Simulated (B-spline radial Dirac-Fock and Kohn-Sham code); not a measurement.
**Magnetic form factor of the 4f shell of At³⁴⁺**

System: At³⁴⁺, [Kr] 4d10 4f5.

The run's input, task.json:

```json
{"items": [{
  "Z": 85,
  "q": 34,
  "cfg": [[1, 0, 2], [2, 0, 2], [2, 1, 6], [3, 0, 2], [3, 1, 6], [3, 2, 10], [4, 0, 2], [4, 1, 6], [4, 2, 10], [4, 3, 5]],
  "A": 210,
  "rrms": 5.5391,
  "do": ["scatter"],
  "s": [0.0, 0.05, 0.1, 0.15, 0.2, 0.25, 0.3, 0.35, 0.4, 0.45, 0.5, 0.6, 0.7, 0.8, 0.9, 1.0, 1.1, 1.2, 1.4, 1.6, 1.8, 2.0, 2.5, 3.0, 3.5, 4.0, 5.0, 6.0],
  "pz": [0, 0.1, 0.2, 0.3, 0.4, 0.5, 0.6, 0.8, 1.0, 1.2, 1.4, 1.6, 1.8, 2.0, 2.5, 3.0, 4.0, 5.0, 7.0, 10.0, 15.0, 20.0, 30.0, 40.0, 60.0, 100.0],
  "hv_scatter": [2000, 5000, 8047.8, 10000, 17479.3, 50000, 200000, 500000]
}]}
```

Run with: `python xray_run.py task.json out`

The computed values come from a radial atomic solver: relativistic Hartree-Fock (Dirac-Fock) wave functions, averaged over the configuration. ⟨j_K⟩ is the integral of the 4f radial density with the spherical Bessel function j_K(4πsr), s = sin θ/λ.

Hund's rules give S = 5/2, L = 5, J = 5/2 for 4f5, so g = 0.286, and the dipole approximation is F = ⟨j0⟩ + C₂⟨j2⟩ with C₂ = (2 − g)/g = 6.000.

| s (Å⁻¹) | ⟨j0⟩ | ⟨j2⟩ | ⟨j4⟩ | ⟨j6⟩ | F (dipole) |
| --- | --- | --- | --- | --- | --- |
| 0 | 1.0000 | 0.0000 | 0.0000 | 0.0000 | 1.0000 |
| 0.05 | 0.9974 | 0.0011 | 0.0000 | 0.0000 | 1.0037 |
| 0.1 | 0.9895 | 0.0042 | 0.0000 | 0.0000 | 1.0147 |
| 0.15 | 0.9764 | 0.0094 | 0.0000 | 0.0000 | 1.0327 |
| 0.2 | 0.9585 | 0.0165 | 0.0001 | 0.0000 | 1.0572 |
| 0.25 | 0.9359 | 0.0253 | 0.0003 | 0.0000 | 1.0876 |
| 0.3 | 0.9090 | 0.0357 | 0.0005 | 0.0000 | 1.1231 |
| 0.35 | 0.8781 | 0.0475 | 0.0010 | 0.0000 | 1.1628 |
| 0.4 | 0.8437 | 0.0603 | 0.0016 | 0.0000 | 1.2057 |
| 0.45 | 0.8063 | 0.0740 | 0.0025 | 0.0001 | 1.2506 |
| 0.5 | 0.7664 | 0.0884 | 0.0036 | 0.0001 | 1.2965 |
| 0.6 | 0.6810 | 0.1177 | 0.0070 | 0.0003 | 1.3870 |
| 0.7 | 0.5916 | 0.1462 | 0.0119 | 0.0006 | 1.4687 |
| 0.8 | 0.5019 | 0.1721 | 0.0185 | 0.0013 | 1.5347 |
| 0.9 | 0.4152 | 0.1941 | 0.0266 | 0.0023 | 1.5796 |
| 1 | 0.3341 | 0.2110 | 0.0360 | 0.0038 | 1.6003 |
| 1.1 | 0.2606 | 0.2225 | 0.0463 | 0.0059 | 1.5956 |
| 1.2 | 0.1956 | 0.2285 | 0.0572 | 0.0086 | 1.5664 |
| 1.4 | 0.0932 | 0.2252 | 0.0786 | 0.0160 | 1.4445 |
| 1.6 | 0.0253 | 0.2062 | 0.0969 | 0.0256 | 1.2628 |

Radial moments of the shell: ⟨r²⟩ = 0.1437, ⟨r⁴⟩ = 0.03342, ⟨r⁶⟩ = 0.01151 in powers of bohr.
